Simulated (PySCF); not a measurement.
17O chemical shifts

One averaged value for each set of equivalent atoms, single conformer, non-relativistic Hamiltonian, isolated molecule. GFN2-xTB structure; σ from GIAO-PBE0/pcSseg-1; PySCF 2.14.

Shieldings were converted by a linear fit to measured shifts: 17O: δ = 266.70 − 0.911σ (rms 10.7 ppm, 155 shifts, 12.2 ppm with the 3 outliers that the fit left out vs liquid water, solution or neat liquid). A few per cent of atoms miss by over 2 rms, more outside the fitted compound classes.

Task: Give the 17O shifts of `Clc1cocp1`, `F/C=C1/OC[Si@H](F)O1`, `N[SiH2]O[SiH2]N([SiH3])C[SiH3]`, `C[C@](F)(C#N)S(C)(=O)=O`, `C=C(C#N)C[SiH2]C(=O)OC`, `C=CCO[Si](O)(O)CCl`, `CC(=O)O[Si@H]1C[C@@H](C#N)C1`, `CO[C@@H]1O[SiH2]OC[C@@H]1Cl`.

Result: 
```
                                                               compound                                       environment  δ (ppm)
                                                              Clc1cocp1                              aromatic ring oxygen    279.8
                  [F:1]/[CH:2]=[C:3]1/[O:4][CH2:5][Si@H:6]([F:7])[O:8]1  O8: oxygen bonded to C, Si, in a 5-membered ring     88.3
                  [F:1]/[CH:2]=[C:3]1/[O:4][CH2:5][Si@H:6]([F:7])[O:8]1                                  O4: ether oxygen     32.9
                                         N[SiH2]O[SiH2]N([SiH3])C[SiH3]                             oxygen bonded to 2 Si     35.0
          [CH3:1][C@:2]([F:3])([C:4]#[N:5])[S:6]([CH3:7])(=[O:8])=[O:9]                                    O8: S=O oxygen    158.7
          [CH3:1][C@:2]([F:3])([C:4]#[N:5])[S:6]([CH3:7])(=[O:8])=[O:9]                                    O9: S=O oxygen    145.1
    [CH2:1]=[C:2]([C:3]#[N:4])[CH2:5][SiH2:6][C:7](=[O:8])[O:9][CH3:10]                         O8: ester carbonyl oxygen    429.1
    [CH2:1]=[C:2]([C:3]#[N:4])[CH2:5][SiH2:6][C:7](=[O:8])[O:9][CH3:10]                           O9: ester alkoxy oxygen    163.1
          [CH2:1]=[CH:2][CH2:3][O:4][Si:5]([OH:6])([OH:7])[CH2:8][Cl:9]                        O4: oxygen bonded to C, Si     20.8
          [CH2:1]=[CH:2][CH2:3][O:4][Si:5]([OH:6])([OH:7])[CH2:8][Cl:9]                 O6/7: oxygen bonded to Si, H (×2)      2.3
[CH3:1][C:2](=[O:3])[O:4][Si@H:5]1[CH2:6][C@@H:7]([C:8]#[N:9])[CH2:10]1                               O3: carbonyl oxygen    391.7
[CH3:1][C:2](=[O:3])[O:4][Si@H:5]1[CH2:6][C@@H:7]([C:8]#[N:9])[CH2:10]1                        O4: oxygen bonded to C, Si    163.8
          [CH3:1][O:2][C@@H:3]1[O:4][SiH2:5][O:6][CH2:7][C@@H:8]1[Cl:9]  O4: oxygen bonded to C, Si, in a 6-membered ring     46.7
          [CH3:1][O:2][C@@H:3]1[O:4][SiH2:5][O:6][CH2:7][C@@H:8]1[Cl:9]                                  O2: ether oxygen     20.3
          [CH3:1][O:2][C@@H:3]1[O:4][SiH2:5][O:6][CH2:7][C@@H:8]1[Cl:9]  O6: oxygen bonded to C, Si, in a 6-membered ring     -1.2
```

Timing: 8 timed runs behind this (PBE0/pcSseg-1 NMR shielding; inputs of 8 to 22 atoms) took 9.6 to 88 s of wall time each (median 44 s), on one thread of various Arm Neoverse and Intel Xeon processors (where recorded). Some hosts were shared, so the times are rough.
